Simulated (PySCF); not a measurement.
Species: `C=C(O[SiH3])O[SiH](F)F`. The columns A, B, C and D hold Mulliken, IAO, Hirshfeld and ESP-fitted charges (e) of one PBE0/pcSseg-1 density (PySCF), in a shuffled order. Coordinates in Å (GFN2-xTB); the density's dipole moment is (3.14, -1.34, 0.29) D.

| atom | x | y | z | A | B | C | D |
| --- | --- | --- | --- | --- | --- | --- | --- |
| C1 | 0.560 | 1.491 | 1.560 | -0.243 | -0.172 | -0.825 | -0.457 |
| C2 | -0.076 | 0.557 | 0.870 | +0.459 | +0.151 | +0.600 | +0.398 |
| O3 | 0.487 | -0.389 | 0.105 | -0.651 | -0.184 | -0.411 | -0.590 |
| Si4 | 2.031 | -0.648 | -0.370 | +0.692 | +0.408 | +0.595 | +0.870 |
| O5 | -1.423 | 0.467 | 0.881 | -0.567 | -0.194 | -0.428 | -0.589 |
| Si6 | -2.317 | -0.590 | 0.051 | +1.264 | +0.553 | +0.969 | +1.634 |
| F7 | -2.247 | -0.295 | -1.514 | -0.410 | -0.199 | -0.307 | -0.524 |
| F8 | -3.782 | -0.150 | 0.473 | -0.403 | -0.196 | -0.312 | -0.524 |
| H9 | 1.630 | 1.557 | 1.544 | +0.134 | +0.043 | +0.262 | +0.155 |
| H10 | 0.007 | 2.199 | 2.143 | +0.137 | +0.051 | +0.276 | +0.177 |
| H11 | 2.865 | -0.917 | 0.802 | -0.094 | -0.072 | -0.111 | -0.137 |
| H12 | 1.813 | -1.814 | -1.209 | -0.090 | -0.066 | -0.097 | -0.115 |
| H13 | 2.541 | 0.521 | -1.084 | -0.088 | -0.069 | -0.098 | -0.132 |
| H14 | -2.092 | -1.988 | 0.285 | -0.139 | -0.055 | -0.113 | -0.167 |

Problem. Which column most likely holds the ESP-fitted charges?

Solution. C. Σ q r misses the density's dipole by 0.04 D (C), 0.77 D (B), 2.45 D (A), 2.46 D (D). Charges fitted to the outside potential are the only set here that is tied to the molecule's multipoles.

Problem. And the Hirshfeld charges?

Solution. B. The mean sizes are 0.172 e (B), 0.384 e (A), 0.386 e (C), 0.462 e (D), and Hirshfeld charges are commonly the smallest of these schemes.

As computed, A = Mulliken, B = Hirshfeld, C = ESP-fitted, D = IAO. Hydrogens on carbon: Mulliken +0.13 to +0.14, Hirshfeld +0.04 to +0.05, ESP-fitted +0.26 to +0.28, IAO +0.15 to +0.18 e.

The ESP scheme is a least-squares fit of atom-centred charges to the potential on four shells outside the van der Waals surface, with the total charge fixed. The Mulliken scheme gives each basis function's population to the atom it is centred on and halves the overlap population of two atoms between them.

Isolated species at its GFN2-xTB geometry (one conformer only).

The values belong to the conformer `[CH2:1]=[C:2]([O:3][SiH3:4])[O:5][SiH:6]([F:7])[F:8]`: C1–C2–O3–Si4 -7°, C1–C2–O5–Si6 178°, C2–O5–Si6–F7 -68°.

Timing: the PBE0/pcSseg-1 NMR shielding run behind this (14 atoms in its input) took 60 s of wall time on one thread of Arm Neoverse N1, with a peak memory of 0.81 GiB. The host was shared with other jobs.
